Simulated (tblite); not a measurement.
Species: C3H10BN.
Numbering: `[BH2:1][NH:2][CH:3]([CH3:4])[CH3:5]` (hydrogens: H6, H7 on B1; H8 on N2; H9 on C3; H10, H11, H12 on C4; H13, H14, H15 on C5)

Computed with GFN2-xTB (tblite), gas phase: L-BFGS steps from a force-field or distance-geometry start until the largest atomic force falls under 0.01 eV/Å.

Step 91: E = -427.5090 eV
```
atom  x, y, z in Å  |  force x, y, z in eV/Å
B1      2.2312   -0.4487   -0.0421    0.010   0.009  -0.029
N2      0.9426   -0.2693   -0.4903    0.147   0.040   0.108
C3     -0.2046    0.1134    0.3072    0.007   0.043  -0.027
C4     -0.8148    1.4394   -0.1927   -0.009   0.014   0.001
C5     -1.2281   -1.0224    0.3007   -0.045  -0.016  -0.023
H6      2.4703   -0.2750    1.0926    0.010  -0.002  -0.016
H7      3.0548   -0.7659   -0.8111    0.036  -0.020  -0.015
H8      0.7101   -0.4249   -1.4606   -0.093   0.027  -0.003
H9      0.1551    0.2484    1.3312    0.048   0.006  -0.016
H10    -0.9953    2.1204    0.6362   -0.052  -0.068  -0.019
H11    -1.7597    1.2663   -0.7046    0.042   0.006  -0.024
H12    -0.1364    1.9417   -0.8833   -0.013  -0.097   0.065
H13    -1.6048   -1.1776   -0.7099   -0.025  -0.032   0.044
H14    -2.0609   -0.7925    0.9583   -0.060   0.042  -0.008
H15    -0.7641   -1.9453    0.6465   -0.002   0.047  -0.038
```

Step 92: E = -427.5108 eV
```
atom  x, y, z in Å  |  force x, y, z in eV/Å
B1      2.2294   -0.4717   -0.0407   -0.045   0.005  -0.016
N2      0.9468   -0.2510   -0.4917    0.129   0.026  -0.017
C3     -0.2010    0.1258    0.3080    0.004   0.045  -0.023
C4     -0.8257    1.4416   -0.2003   -0.028  -0.002   0.030
C5     -1.2155   -1.0198    0.3088   -0.029   0.039  -0.062
H6      2.4705   -0.3344    1.1012   -0.020  -0.005  -0.076
H7      3.0457   -0.7934   -0.8148    0.052  -0.008  -0.018
H8      0.7121   -0.3703   -1.4712   -0.018   0.023   0.168
H9      0.1576    0.2667    1.3323    0.052   0.017  -0.041
H10    -1.0317    2.1158    0.6275   -0.039  -0.044  -0.001
H11    -1.7630    1.2497   -0.7194    0.058   0.015  -0.053
H12    -0.1490    1.9593   -0.8815   -0.027  -0.117   0.075
H13    -1.5842   -1.1874   -0.7030   -0.032  -0.033   0.050
H14    -2.0535   -0.7902    0.9593   -0.062   0.036  -0.002
H15    -0.7430   -1.9329    0.6636    0.006   0.002  -0.014
```

Step 93: E = -427.5129 eV
```
atom  x, y, z in Å  |  force x, y, z in eV/Å
B1      2.2304   -0.4747   -0.0439    0.039  -0.029   0.016
N2      0.9504   -0.2448   -0.4883   -0.017   0.046   0.023
C3     -0.1992    0.1296    0.3100    0.008   0.023   0.004
C4     -0.8274    1.4411   -0.2007   -0.029  -0.027   0.044
C5     -1.2132   -1.0173    0.3089   -0.003   0.075  -0.068
H6      2.4736   -0.3414    1.0959    0.001   0.003  -0.024
H7      3.0407   -0.8069   -0.8192    0.063   0.002  -0.031
H8      0.7090   -0.3613   -1.4634   -0.018   0.001   0.030
H9      0.1560    0.2707    1.3356    0.056   0.023  -0.040
H10    -1.0437    2.1093    0.6266   -0.030   0.020   0.046
H11    -1.7614    1.2447   -0.7206    0.018  -0.001  -0.101
H12    -0.1512    1.9613   -0.8782   -0.004  -0.082   0.055
H13    -1.5723   -1.1917   -0.7042   -0.046  -0.028   0.019
H14    -2.0574   -0.7851    0.9505   -0.047   0.027   0.004
H15    -0.7390   -1.9254    0.6692    0.009  -0.051   0.021
```

Step 94: E = -427.5145 eV
```
atom  x, y, z in Å  |  force x, y, z in eV/Å
B1      2.2304   -0.4935   -0.0445   -0.076  -0.006  -0.031
N2      0.9552   -0.2275   -0.4917    0.067   0.015   0.117
C3     -0.1948    0.1408    0.3092   -0.004   0.009   0.024
C4     -0.8392    1.4436   -0.2006   -0.041  -0.027   0.037
C5     -1.2019   -1.0131    0.3119    0.016   0.061  -0.018
H6      2.4724   -0.3824    1.0980   -0.004   0.006  -0.035
H7      3.0343   -0.8336   -0.8234    0.062   0.010  -0.023
H8      0.7112   -0.3323   -1.4658   -0.005  -0.004  -0.038
H9      0.1635    0.2874    1.3325    0.046   0.018  -0.025
H10    -1.0746    2.1048    0.6277   -0.016   0.012   0.032
H11    -1.7657    1.2344   -0.7293    0.022  -0.003  -0.099
H12    -0.1665    1.9744   -0.8716    0.015  -0.048   0.046
H13    -1.5454   -1.2053   -0.7024   -0.060  -0.020  -0.010
H14    -2.0573   -0.7758    0.9383   -0.016   0.009  -0.006
H15    -0.7261   -1.9139    0.6898   -0.006  -0.033   0.029
```

**Question.** Estimate the geometry and energy of step 95. (The exact step hangs on the optimiser's Hessian estimate; all steps are aligned on step 94, rigid shifts and turns removed.)

**Answer.** E = -427.5164 eV, largest force 0.080 eV/Å
```
atom  x, y, z in Å  |  force x, y, z in eV/Å
B1      2.2296   -0.5044   -0.0481   -0.006  -0.024   0.000
N2      0.9602   -0.2163   -0.4921   -0.064   0.018  -0.016
C3     -0.1906    0.1469    0.3102   -0.001  -0.018   0.037
C4     -0.8468    1.4418   -0.1986   -0.033  -0.021   0.005
C5     -1.1952   -1.0089    0.3153    0.010   0.030   0.029
H6      2.4691   -0.4117    1.0968    0.005   0.004  -0.035
H7      3.0305   -0.8458   -0.8302    0.056   0.020  -0.013
H8      0.7150   -0.3050   -1.4697    0.024  -0.004   0.035
H9      0.1717    0.2991    1.3310    0.030   0.004  -0.003
H10    -1.0959    2.0976    0.6294   -0.027   0.017   0.029
H11    -1.7633    1.2237   -0.7403   -0.006  -0.009  -0.079
H12    -0.1757    1.9782   -0.8638    0.063   0.014   0.022
H13    -1.5248   -1.2178   -0.6993   -0.062  -0.007  -0.048
H14    -2.0606   -0.7640    0.9251   -0.007   0.014  -0.001
H15    -0.7277   -1.9054    0.7122    0.017  -0.037   0.039
```

The energy changes by -0.0019 eV. The first-order estimate −F·Δx gives -0.0029 eV and the mean of the old and new forces, exact on a quadratic surface, -0.0019 eV. The step makes an angle of 81° with the force vector and moves no atom by more than 0.030 Å.

What follows is the cost of the whole relaxation. On one thread, Arm Neoverse V2 (aarch64), no GPU, shared host with 96 logical CPUs at a one-minute load of 76, this took 0.47 s wall.
